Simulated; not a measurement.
Results of a calculation; reference values are marked as such.
All-electron atom: Bk4+ in [Rn] 5f7.

Code: a radial shooting solver on a logarithmic mesh with Libxc functionals. Model: scalar-relativistic Kohn-Sham, r2SCAN, spin-unpolarised, spherical densities, finite nucleus; meta-GGA in the generalised Kohn-Sham scheme; Fermi nuclear charge, rms radius 5.82 fm (estimated from 0.836 A^(1/3) + 0.57 fm).

Energy parts (hartree):
total: -32048.8754
kinetic: 38546.7993
electron-nucleus: -81758.4865
Hartree: 11681.2498
exchange-correlation: -518.4379

Orbitals (lengths in bohr, moments of r in powers of bohr; <r^-3> diverges for s and p1/2):
orbital  occ.  eigenvalue (hartree)  <r^-3>       <r^4>   <1/r>
1s          2             -4860.042       -   1.472e-07   135.3
2s          2             -930.4447       -  0.00001960   31.95
2p          6             -758.3293   59720  0.00001889   25.86
3s          2             -240.7600       -   0.0006881   11.73
3p          6             -193.4248   14820   0.0008570   10.03
3d         10             -155.4959    1560   0.0006682   9.234
4s          2             -64.80355       -     0.01350   5.128
4p          6             -49.32629    4011     0.01923   4.454
4d         10             -34.81261   389.5     0.02385   4.019
4f         14             -19.88332   88.79     0.02531   3.676
5s          2             -16.05816       -      0.2296   2.343
5p          6             -11.16474   997.2      0.3807   2.011
5d         10              -6.25229   81.65      0.7356   1.691
5f          7              -1.74196   10.20       4.005   1.182
6s          2              -3.62334       -       5.042   1.019
6p          6              -2.39467   175.2       10.96  0.8214

The highest occupied level is 5f at -47.401 eV. The density falls to 0.001 e/bohr^3 at r = 3.24 bohr. For comparison, the ionisation energy in NIST's Atomic Spectra Database is 56 eV (theoretical). In exact Kohn-Sham theory the highest level is minus the ionisation energy, but local and semilocal functionals leave it too shallow, through self-interaction and a potential that decays too fast; potentials with the right tail come closer. Summed over all electrons, <r^2> = 45.75 bohr^2, which gives a Langevin (diamagnetic) susceptibility term of -36.2 x 10^-6 cm^3/mol.

Beside tabulated values, note that spin-unpolarised runs miss the spin-polarisation part of the exchange energy of open shells, and scalar-relativistic runs lack spin-orbit coupling.

Cost: the run behind this needed 0.2 s of wall time on one thread (processor not recorded).
